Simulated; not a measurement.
Results of a calculation; reference values are marked as such.
Species: Cd3+. Configuration: [Ar] 3d10 4s1.5 4p6 4d9 5d0.5 (fractional occupations, a model configuration). Code: a radial shooting solver on a logarithmic mesh with Libxc functionals. Model: scalar-relativistic Kohn-Sham, PBEsol, spin-unpolarised, spherical densities, finite nucleus; Fermi nuclear charge, rms radius 4.6087 fm.

Unscreened Slater integrals over Kohn-Sham orbitals (cm^-1).

| integral | value |
|---|---|
| F0(5d,5d) | 53669 |
| F2(5d,5d) | 29080 |
| F4(5d,5d) | 19707 |
| F0(5d,4d) | 68948 |
| F2(5d,4d) | 14209 |
| F4(5d,4d) | 6175.4 |
| G0(5d,4d) | 3813.3 |
| G2(5d,4d) | 4466.6 |
| G4(5d,4d) | 3572.6 |
| F0(5d,4p) | 70249 |
| F2(5d,4p) | 11853 |
| G1(5d,4p) | 5807.4 |
| G3(5d,4p) | 4197.0 |
| F0(5d,4s) | 70722 |
| G2(5d,4s) | 5368.7 |
| F0(4d,4d) | 169780 |
| F2(4d,4d) | 85473 |
| F4(4d,4d) | 56268 |
| F0(4d,4p) | 186320 |
| F2(4d,4p) | 93297 |
| G1(4d,4p) | 118100 |
| G3(4d,4p) | 72572 |
| F0(4d,4s) | 192010 |
| G2(4d,4s) | 88116 |
| F0(4p,4p) | 208700 |
| F2(4p,4p) | 109530 |
| F0(4p,4s) | 216810 |
| G1(4p,4s) | 147320 |
| F0(4s,4s) | 226080 |

Derived for the open shells (J is the average intra-shell exchange parameter used in DFT+U). 4d: Racah B = F2/49 - 5 F4/441 = 1106 cm^-1, C = 35 F4/441 = 4466 cm^-1, C/B = 4.04, F4/F2 = 0.658, J = (F2 + F4)/14 = 10120 cm^-1. 5d: Racah B = F2/49 - 5 F4/441 = 370.0 cm^-1, C = 35 F4/441 = 1564 cm^-1, C/B = 4.23, F4/F2 = 0.678, J = (F2 + F4)/14 = 3485 cm^-1.

Time and hardware: the run behind this took 0.11 s (wall time) on one thread (processor not recorded).
